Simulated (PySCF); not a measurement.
**How methods differ on the excitation energy of Fr**

Fr [Rn] 7s1 (2S) → Fr [Rn] 7p1 (2P), as a difference of total energies. Calculation: PySCF 2.14, in aug-cc-pVTZ-X2C (10s9p7d4f, 100 functions); scalar relativity by spin-free X2C-1e. The calculations carry no spin-orbit coupling.

```
method  excitation energy (cm⁻¹)
   UHF                     10826
   LDA                     13042
   PBE                     11620
  PBE0                     11560
r2SCAN                     11171
```

Q: Which method comes closest to the reference value, and which is furthest?

A: The reference is 13362 cm⁻¹ (measured; NIST levels, between the centres of gravity of the two terms). Closest: LDA (error -319.35 cm⁻¹); furthest: UHF (error -2535.9 cm⁻¹).
